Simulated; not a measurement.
`O=C=[N][In]([F])[F]` + NH₃ → `[NH2][In]([F])[F]` + `N=C=O`  (ligand exchange at the In–N bond)

Calculated with an electronic-structure code (gas phase, PBE0-D4/def2-TZVP geometries, no zero-point term in ΔE). CBS: MP2 limit from def2 TZ/QZ plus the TZ coupled-cluster correction, frozen cores. This one scheme is used for every species. Functionals use def2-TZVPP. B3LYP here is the variant with VWN-RPA as its local correlation; programs differ in this. HSE06 is defined as in plane-wave codes. def2 core potentials past Kr. For In outer-core shells are correlated without core-valence functions, which leaves a few kJ/mol of doubt a bond. One conformer a species, not always the lowest.

```csv
level,ΔE (kJ/mol),difference from CCSD(T)/CBS
LDA (SPW92),16.5,-19.8
PBE-D4,25.0,-11.3
revPBE-D4,27.5,-8.8
BLYP-D4,25.5,-10.8
B97M-V,37.0,0.7
PBE0-D4,32.5,-3.8
B3LYP-D4,31.0,-5.3
r2SCANh-D4,32.9,-3.4
r2SCAN0-D4,35.7,-0.6
BHLYP-D4,40.1,3.8
ωB97X-V,35.5,-0.8
ωB97M-V,33.9,-2.4
B2PLYP,33.2,-3.1
PBE-QIDH,38.1,1.8
PBE,23.9,-12.4
revPBE,26.2,-10.1
BLYP,23.7,-12.6
r2SCAN,30.5,-5.8
PBE0,31.4,-4.9
B3LYP,29.3,-7.0
r2SCANh,32.4,-3.9
r2SCAN0,35.2,-1.1
HSE06,31.5,-4.8
BHLYP,38.2,1.9
CAM-B3LYP,31.0,-5.3
LC-ωPBE,33.9,-2.4
RPA@PBE/def2-TZVPP,35.1,-1.2
HF/def2-SVP,54.7,18.4
MP2/def2-SVP,43.5,7.2
CCSD/def2-SVP,42.8,6.5
CCSD(T)/def2-SVP,41.4,5.1
MP2/def2-TZVPP,37.7,1.4
SCS-MP2/def2-TZVPP,38.9,2.6
CCSD(T)/def2-TZVPP,37.7,1.4
HF/def2-QZVPP,55.1,18.8
MP2/def2-QZVPP,37.3,1.0
SCS-MP2/def2-QZVPP,38.7,2.4
HF/CBS(def2),55.3,19.0
MP2/CBS(def2),36.4,0.1
CCSD/CBS(def2),37.9,1.6
CCSD(T)/CBS,36.3,0
```

Largest T1 diagnostic among the species: 0.018.

At CCSD(T), def2-SVP lies +5.1 kJ/mol from the extrapolated value and def2-TZVPP +1.4 kJ/mol. In def2-TZVPP, CCSD(T) changes the Hartree–Fock value by −16.4 kJ/mol (the triples alone add −1.5 kJ/mol) and MP2 changes it by −16.4 kJ/mol. From r2SCAN to r2SCAN0 (25 % exact exchange), in def2-TZVPP and without D4, ΔE moves by +4.7 kJ/mol.

CCSD(T)/CBS has its own doubt, a few kJ/mol and more with outer-core shells, so smaller differences from it don't rank the levels.

Wall times of runs on species here (4 to 6 atoms): BLYP-D4/def2-TZVPP single point (4 runs), 0.46 to 1.7 s each; PBE-D4/def2-TZVPP single point (4 runs), 1.1 to 1.9 s each; B3LYP-D4/def2-TZVPP single point (4 runs), 0.83 to 3.3 s each; wB97X-V/def2-TZVPP single point (4 runs), 1.9 to 6.5 s each; PBE0-D4/def2-TZVP relaxation (4 runs), 2.4 to 29 s each; PBE0-D4/def2-TZVP vibrational analysis (4 runs), 7.5 to 84 s each. They ran on 2 to 4 threads of AMD EPYC 7R13 or Arm Neoverse V1 (where recorded). Some hosts were shared, so the times are rough. The program was a development build.
